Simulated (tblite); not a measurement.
Species: C5H8Cl4Si.
Atom-mapped SMILES: `[CH3:1]/[C:2](=[C:3](\[SiH3:4])[CH:5]([Cl:6])[Cl:7])[CH:8]([Cl:9])[Cl:10]` (hydrogens: H11, H12, H13 on C1; H14, H15, H16 on Si4; H17 on C5; H18 on C8)

Computed with GFN2-xTB (tblite), gas phase: L-BFGS steps from a force-field or distance-geometry start until the largest atomic force falls under 0.01 eV/Å.

Step 6: E = -944.1724 eV
```
atom  x, y, z in Å  |  force x, y, z in eV/Å
C1     -0.6251    1.7446   -0.5259   -0.044   0.054  -0.056
C2     -0.6102    0.3252   -0.0524   -0.075  -0.055  -0.040
C3      0.5281   -0.3650    0.0967   -0.127  -0.163   0.091
Si4     2.2432    0.3333   -0.3065    0.076   0.117   0.001
C5      0.6107   -1.7707    0.5852   -0.015  -0.043   0.036
Cl6    -0.1287   -2.9465   -0.5441   -0.151   0.054  -0.042
Cl7    -0.0689   -2.0019    2.2259   -0.128   0.097  -0.057
C8     -1.9747   -0.2459    0.2091    0.058  -0.025   0.054
Cl9    -2.7501    0.6219    1.5659    0.068   0.006   0.089
Cl10   -3.0167   -0.0555   -1.2247    0.069  -0.020  -0.094
H11    -0.6112    1.7822   -1.6122    0.013  -0.085  -0.125
H12     0.2366    2.2964   -0.1671    0.032   0.004   0.102
H13    -1.5351    2.2442   -0.2056    0.000   0.002   0.100
H14     2.1789    1.1794   -1.4855   -0.013   0.089  -0.110
H15     2.7300    1.0541    0.8648   -0.007   0.081   0.056
H16     3.1293   -0.7959   -0.5720    0.043  -0.066  -0.038
H17     1.6453   -2.0895    0.6705    0.123  -0.048   0.040
H18    -1.9901   -1.3040    0.4664    0.078   0.001  -0.005
```

Step 7: E = -944.1794 eV
```
atom  x, y, z in Å  |  force x, y, z in eV/Å
C1     -0.6248    1.7451   -0.5270   -0.022  -0.042  -0.023
C2     -0.6093    0.3231   -0.0544   -0.128   0.002  -0.001
C3      0.5265   -0.3674    0.0990   -0.017  -0.105   0.035
Si4     2.2424    0.3374   -0.3077    0.075   0.109   0.018
C5      0.6054   -1.7733    0.5877    0.053   0.034  -0.028
Cl6    -0.1377   -2.9423   -0.5445   -0.136   0.022  -0.052
Cl7    -0.0780   -1.9966    2.2214   -0.132   0.065   0.022
C8     -1.9739   -0.2480    0.2130    0.129  -0.032  -0.026
Cl9    -2.7431    0.6229    1.5656    0.035   0.005   0.121
Cl10   -3.0084   -0.0534   -1.2265    0.038  -0.044  -0.080
H11    -0.6099    1.7755   -1.6152    0.004  -0.034  -0.050
H12     0.2411    2.2909   -0.1629   -0.050   0.004   0.051
H13    -1.5382    2.2369   -0.2000    0.068   0.024   0.046
H14     2.1786    1.1837   -1.4917   -0.012   0.041  -0.037
H15     2.7300    1.0588    0.8688   -0.038   0.038  -0.022
H16     3.1284   -0.7955   -0.5736    0.015  -0.022  -0.027
H17     1.6436   -2.0835    0.6690    0.091  -0.106   0.059
H18    -1.9816   -1.3080    0.4672    0.028   0.042  -0.007
```

Step 8: E = -944.1830 eV
```
atom  x, y, z in Å  |  force x, y, z in eV/Å
C1     -0.6249    1.7449   -0.5282   -0.002  -0.080  -0.002
C2     -0.6102    0.3217   -0.0555   -0.062   0.014   0.019
C3      0.5249   -0.3697    0.1006    0.061  -0.014  -0.017
Si4     2.2431    0.3410   -0.3081    0.036   0.061   0.009
C5      0.6042   -1.7749    0.5888    0.065   0.045  -0.046
Cl6    -0.1446   -2.9398   -0.5456   -0.107   0.017  -0.038
Cl7    -0.0848   -1.9926    2.2195   -0.117   0.045   0.043
C8     -1.9721   -0.2493    0.2146    0.090  -0.016  -0.057
Cl9    -2.7390    0.6233    1.5677    0.029  -0.011   0.104
Cl10   -3.0036   -0.0533   -1.2289    0.030  -0.054  -0.048
H11    -0.6092    1.7715   -1.6178   -0.002  -0.004   0.008
H12     0.2423    2.2884   -0.1598   -0.088  -0.008   0.014
H13    -1.5387    2.2342   -0.1962    0.090   0.028   0.009
H14     2.1782    1.1868   -1.4956   -0.010   0.012   0.009
H15     2.7294    1.0621    0.8708   -0.046   0.025  -0.048
H16     3.1285   -0.7959   -0.5748   -0.010   0.021  -0.016
H17     1.6446   -2.0827    0.6695    0.038  -0.123   0.061
H18    -1.9769   -1.3094    0.4675    0.004   0.041  -0.003
```

**Question.** Estimate the geometry and energy of step 9. (The exact step hangs on the optimiser's Hessian estimate; all steps are aligned on step 8, rigid shifts and turns removed.)

**Answer.** E = -944.1861 eV, largest force 0.140 eV/Å
```
atom  x, y, z in Å  |  force x, y, z in eV/Å
C1     -0.6251    1.7433   -0.5294    0.015  -0.079   0.014
C2     -0.6112    0.3202   -0.0561    0.043   0.007   0.027
C3      0.5245   -0.3715    0.1015    0.113   0.062  -0.055
Si4     2.2442    0.3451   -0.3084   -0.006   0.004  -0.012
C5      0.6045   -1.7757    0.5890    0.046   0.027  -0.039
Cl6    -0.1527   -2.9372   -0.5473   -0.065   0.029  -0.009
Cl7    -0.0929   -1.9883    2.2185   -0.083   0.032   0.025
C8     -1.9693   -0.2505    0.2149    0.009   0.007  -0.055
Cl9    -2.7348    0.6233    1.5716    0.034  -0.036   0.059
Cl10   -2.9989   -0.0544   -1.2319    0.029  -0.057  -0.008
H11    -0.6087    1.7680   -1.6200   -0.006   0.015   0.051
H12     0.2415    2.2861   -0.1569   -0.090  -0.016  -0.016
H13    -1.5372    2.2326   -0.1928    0.081   0.028  -0.021
H14     2.1777    1.1898   -1.4987   -0.007  -0.006   0.040
H15     2.7281    1.0656    0.8717   -0.043   0.026  -0.053
H16     3.1283   -0.7957   -0.5763   -0.030   0.059  -0.006
H17     1.6461   -2.0847    0.6713   -0.027  -0.123   0.056
H18    -1.9729   -1.3098    0.4676   -0.013   0.022   0.003
```

The energy changes by -0.0031 eV. The first-order estimate −F·Δx gives -0.0044 eV and the mean of the old and new forces, exact on a quadratic surface, -0.0032 eV. The step makes an angle of 52° with the force vector and moves no atom by more than 0.009 Å.

The cost below is that of the whole relaxation. Hardware: one thread, Arm Neoverse N1 (aarch64), shared host with 64 logical CPUs at a one-minute load of 56. Cost: 1.9 s wall.
